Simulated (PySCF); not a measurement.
Members of one series of related molecules.

All values: CAM-B3LYP/def2-SVPD (PySCF) at PBE0-D3(BJ)/def2-SVP geometries, gas phase, one conformer each. Core orbitals are frozen in the response; Δα² is half the sum of the squared differences of the principal polarisabilities.

Problem. Rank by polarisability anisotropy Δα, highest first.
A. `[CH3:1][C:2](=[O:3])[O:4][SiH:5]1[NH:6][SiH2:7][NH:8]1` with C1–C2–O4–Si5 178°, C2–O4–Si5–N6 164°
B. `C#C[SiH]1N[SiH2]N1`
C. `[O:1]=[C:2]([SiH:3]1[NH:4][SiH2:5][NH:6]1)[C:7]([F:8])([F:9])[F:10]` with O1–C2–Si3–N4 11°
D. `[CH3:1][N:2]([CH3:3])[SiH:4]1[NH:5][SiH2:6][NH:7]1` with C1–N2–Si4–N5 -46°
E. `[SiH3:1][NH:2][SiH:3]1[NH:4][SiH2:5][NH:6]1` with Si1–N2–Si3–N4 -63°
F. `[SiH3:1][N:2]([SiH3:3])[SiH:4]1[NH:5][SiH2:6][NH:7]1` with Si1–N2–Si4–N5 -70°

Solution. B (5.41 Å³), F (5.01 Å³), D (4.44 Å³), A (4.02 Å³), C (3.72 Å³), E (3.30 Å³).

Problem. Rank by vertical ionisation energy (ΔSCF), highest first.
A. `CN(C)[SiH]1N[SiH2]N1`
B. `[SiH]1(N[SiH2]N1)N[SiH3]`
C. `N1[SiH](N[SiH2]1)C(Cl)(Cl)Cl`
D. `CC(=O)O[SiH]1N[SiH2]N1`
E. `C(#C)[SiH]1N[SiH2]N1`

Solution. C (9.70 eV), D (9.51 eV), E (9.38 eV), B (9.13 eV), A (8.29 eV).

Problem. Rank by HOMO–LUMO gap, lowest first.
A. `CN(C)[SiH]1N[SiH2]N1`
B. `O=C(C)O[SiH]1N[SiH2]N1`
C. `C#C[SiH]1N[SiH2]N1`
D. `[SiH3]N[SiH]1N[SiH2]N1`
E. `O=C(O)[SiH]1N[SiH2]N1`
F. `O=C([SiH]1N[SiH2]N1)C(F)(F)F`

Solution. F (7.67 eV), E (8.60 eV), A (8.74 eV), C (8.95 eV), D (9.41 eV), B (9.60 eV).

All values together:

```json
{"SMILES": "CC(=O)O[SiH]1N[SiH2]N1", "formula": "C2H8N2O2Si2", "μ (D)": "1.79", "HOMO (eV)": "-8.81", "LUMO (eV)": "0.79", "α (Å³)": "13.35", "Δα (Å³)": "4.02", "electrons": "78", "α per electron (Å³)": "0.171", "ΔSCF removal energy (eV)": "9.51"}
{"SMILES": "CN(C)[SiH]1N[SiH2]N1", "formula": "C2H11N3Si2", "μ (D)": "0.89", "HOMO (eV)": "-7.71", "LUMO (eV)": "1.02", "α (Å³)": "14.21", "Δα (Å³)": "4.44", "electrons": "72", "α per electron (Å³)": "0.197", "ΔSCF removal energy (eV)": "8.29"}
{"SMILES": "COC(=O)[SiH]1N[SiH2]N1", "formula": "C2H8N2O2Si2", "μ (D)": "2.09", "HOMO (eV)": "-8.62", "LUMO (eV)": "-0.02", "α (Å³)": "13.71", "Δα (Å³)": "4.17", "electrons": "78", "α per electron (Å³)": "0.176", "ΔSCF removal energy (eV)": "9.33"}
{"SMILES": "O=C([SiH]1N[SiH2]N1)C(F)(F)F", "formula": "C2H5F3N2OSi2", "μ (D)": "2.56", "HOMO (eV)": "-8.82", "LUMO (eV)": "-1.15", "α (Å³)": "13.20", "Δα (Å³)": "3.72", "electrons": "94", "α per electron (Å³)": "0.140", "ΔSCF removal energy (eV)": "9.56"}
{"SMILES": "[SiH3]N[SiH]1N[SiH2]N1", "formula": "H9N3Si3", "μ (D)": "0.82", "HOMO (eV)": "-8.49", "LUMO (eV)": "0.92", "α (Å³)": "14.18", "Δα (Å³)": "3.30", "electrons": "72", "α per electron (Å³)": "0.197", "ΔSCF removal energy (eV)": "9.13"}
{"SMILES": "O=C(O)[SiH]1N[SiH2]N1", "formula": "CH6N2O2Si2", "μ (D)": "1.90", "HOMO (eV)": "-8.75", "LUMO (eV)": "-0.15", "α (Å³)": "11.94", "Δα (Å³)": "4.12", "electrons": "70", "α per electron (Å³)": "0.171", "ΔSCF removal energy (eV)": "9.52"}
{"SMILES": "ClC(Cl)(Cl)[SiH]1N[SiH2]N1", "formula": "CH5Cl3N2Si2", "μ (D)": "1.81", "HOMO (eV)": "-9.09", "LUMO (eV)": "0.27", "α (Å³)": "16.84", "Δα (Å³)": "3.32", "electrons": "104", "α per electron (Å³)": "0.162", "ΔSCF removal energy (eV)": "9.70"}
{"SMILES": "[SiH3]N([SiH3])[SiH]1N[SiH2]N1", "formula": "H11N3Si4", "μ (D)": "0.47", "HOMO (eV)": "-8.65", "LUMO (eV)": "0.71", "α (Å³)": "17.87", "Δα (Å³)": "5.01", "electrons": "88", "α per electron (Å³)": "0.203", "ΔSCF removal energy (eV)": "9.20"}
{"SMILES": "C=C(C)[SiH]1N[SiH2]N1", "formula": "C3H10N2Si2", "μ (D)": "0.65", "HOMO (eV)": "-8.56", "LUMO (eV)": "0.48", "α (Å³)": "14.71", "Δα (Å³)": "6.06", "electrons": "70", "α per electron (Å³)": "0.210", "ΔSCF removal energy (eV)": "9.20"}
{"SMILES": "C#C[SiH]1N[SiH2]N1", "formula": "C2H6N2Si2", "μ (D)": "0.47", "HOMO (eV)": "-8.69", "LUMO (eV)": "0.26", "α (Å³)": "12.36", "Δα (Å³)": "5.41", "electrons": "60", "α per electron (Å³)": "0.206", "ΔSCF removal energy (eV)": "9.38"}
{"SMILES": "CC(C)O[SiH]1N[SiH2]N1", "formula": "C3H12N2OSi2", "μ (D)": "1.07", "HOMO (eV)": "-8.57", "LUMO (eV)": "0.92", "α (Å³)": "15.19", "Δα (Å³)": "4.51", "electrons": "80", "α per electron (Å³)": "0.190", "ΔSCF removal energy (eV)": "9.25"}
```

Conformers: `[CH3:1][C:2](=[O:3])[O:4][SiH:5]1[NH:6][SiH2:7][NH:8]1` with C1–C2–O4–Si5 178°, C2–O4–Si5–N6 164°; `[CH3:1][N:2]([CH3:3])[SiH:4]1[NH:5][SiH2:6][NH:7]1` with C1–N2–Si4–N5 -46°; `[CH3:1][O:2][C:3](=[O:4])[SiH:5]1[NH:6][SiH2:7][NH:8]1` with C1–O2–C3–O4 0°, O2–C3–Si5–N6 -56°; `[O:1]=[C:2]([SiH:3]1[NH:4][SiH2:5][NH:6]1)[C:7]([F:8])([F:9])[F:10]` with O1–C2–Si3–N4 11°; `[SiH3:1][NH:2][SiH:3]1[NH:4][SiH2:5][NH:6]1` with Si1–N2–Si3–N4 -63°; `[O:1]=[C:2]([OH:3])[SiH:4]1[NH:5][SiH2:6][NH:7]1` with O1–C2–O3–H 0°, O1–C2–Si4–N5 136°; `[SiH3:1][N:2]([SiH3:3])[SiH:4]1[NH:5][SiH2:6][NH:7]1` with Si1–N2–Si4–N5 -70°; `[CH2:1]=[C:2]([CH3:3])[SiH:4]1[NH:5][SiH2:6][NH:7]1` with C1–C2–Si4–N5 -131°; `[CH3:1][CH:2]([CH3:3])[O:4][SiH:5]1[NH:6][SiH2:7][NH:8]1` with C1–C2–O4–Si5 138°, C2–O4–Si5–N6 -154°.

Problem. By how much does the ΔSCF value exceed −ε(HOMO) over the species that have both?

Solution. By 0.55 to 0.77 eV, 0.66 eV on average, over 11 species.

Timing: 11 timed runs behind this (TDDFT CAM-B3LYP/def2-SVPD; inputs of 12 to 20 atoms) took 2 to 17 min of wall time each (median 6.6 min), on one thread of various Arm Neoverse and Intel Xeon processors. The hosts were shared, so the times are rough.
